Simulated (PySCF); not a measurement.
ClCs, charge -1, doublet, at the geometry of the source list (a state made from the parent by changing its charge; the spin is typed, not shown lowest) (core potentials on Cs).

The PySCF input:
```python
from pyscf import gto, scf, dft, solvent

mol = gto.M(
    atom='''
Cs   -0.860400   -0.801200   -0.827100
Cl    0.860400    0.801200    0.827100
''',
    basis='def2-svp',
    ecp={'Cs': 'def2-svp'},
    charge=-1,
    spin=1,
    verbose=4,
)

mf = dft.UKS(mol)
mf.xc = 'm062x'
mf = mf.PCM()
mf.with_solvent.method = 'IEF-PCM'
mf.with_solvent.eps = 78.3553
mf.kernel()
```

Question: What does this run give for the Mulliken (on the basis functions themselves) charges in atom order, nuclear repulsion energy, total energy, <S^2>, number of basis functions?

Answer: 
| Item | Result |
|---|---|
| Mulliken (on the basis functions themselves) charges in atom order | Cs1 -0.38, Cl2 -0.62 |
| nuclear repulsion energy | 28.1621 Eh |
| total energy | -480.2879 Eh |
| <S^2> | 0.753 |
| number of basis functions | 42 |

These values belong to the state on which the SCF converged, which isn't shown to be the lowest.
